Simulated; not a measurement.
Cost and result for the atomization energy of C$_{2}$H$_{8}$N$_{2}$Si, SMILES `CN(C)[Si]N` (13 atoms, 12 bonds).

Z-matrix (Å, degrees):
```
C
N 1 1.440
H 1 1.098 2 110.7
H 1 1.098 2 111.7 3 119.6
H 1 1.090 2 111.6 3 -119.3
C 2 1.446 1 112.4 3 -52.6
Si 2 1.725 1 130.1 3 128.5
H 6 1.098 2 111.5 1 -60.7
H 6 1.093 2 110.0 1 179.6
H 6 1.098 2 111.3 1 59.7
N 7 1.718 2 102.8 1 2.9
H 11 1.007 7 118.5 2 -178.1
H 11 1.008 7 129.8 2 4.5
```

Charge 0, multiplicity 1. The structure was optimised at the PBE0-D4/def2-TZVP level. It is one conformer, not always the lowest. Program: an electronic-structure code. All runs use 4 threads of an Arm Neoverse V1 on a shared host. Times are those of one run each, without the atoms' runs, and a repeat can differ threefold. Electronic energies, without spin–orbit coupling; frozen cores. CCSD(T)/CBS adds CCSD(T) − MP2 in def2-TZVPP to the MP2 limit, and its time is that of the two runs behind it. T1 = 0.013.

CCSD(T)/CBS is a level of theory with its own doubt, some kJ/mol a heavy atom from the limit and from the frozen cores, so smaller differences don't rank the functionals.

```tsv
level	functions	wall time	atomization (kJ/mol)	difference from CCSD(T)/CBS	per bond
revPBE-D4/def2-TZVPP	278	2.6 s	4797.6	-6.7	-0.6
PBE-D4/def2-TZVPP (with forces)	278	3.2 s	4909.6	105.3	8.8
BHLYP-D4/def2-TZVPP	278	3.9 s	4684.2	-120.1	-10.0
CAM-B3LYP-D4/def2-TZVPP	278	4.4 s	4846.5	42.2	3.5
r2SCAN-D4/def2-TZVPP (with forces)	278	6 s	4787.8	-16.5	-1.4
r2SCANh-D4/def2-TZVPP	278	7 s	4759.3	-45.0	-3.7
B2PLYP/def2-TZVPP	278	8.5 s	4761.7	-42.6	-3.5
CCSD(T)/def2-SVP	114	9 s	4504.8	-299.5	-25.0
ωB97X-V/def2-TZVPP	278	10 s	4826.5	22.2	1.9
ωB97M-V/def2-TZVPP (with forces)	278	16 s	4835.4	31.1	2.6
MP2/def2-QZVPP	538	35 s	4796.9	-7.4	-0.6
CCSD(T)/def2-TZVPP	278	4.5 min	4666.3	-138.0	-11.5
CCSD(T)/CBS(def2)	–	5.1 min	4804.3	0.0	0.0
```

In def2-TZVPP, CCSD(T) changes the Hartree–Fock value by +1281.9 kJ/mol (the triples alone add +72.1 kJ/mol) and MP2 changes it by +1330.0 kJ/mol; breaking electron pairs costs correlation energy, which Hartree–Fock lacks. From PBE to PBE0 (25 % exact exchange), in def2-TZVPP and without D4, the atomization energy moves by −89.9 kJ/mol: exact exchange takes away binding that semilocal exchange gives to molecules. Leaving LDA and LC-ωPBE aside and taking each functional with its dispersion term where it has one, the values spread over 225.4 kJ/mol, from BHLYP-D4 to PBE-D4. LDA lies +625.7 kJ/mol from PBE without D4, its usual overbinding.
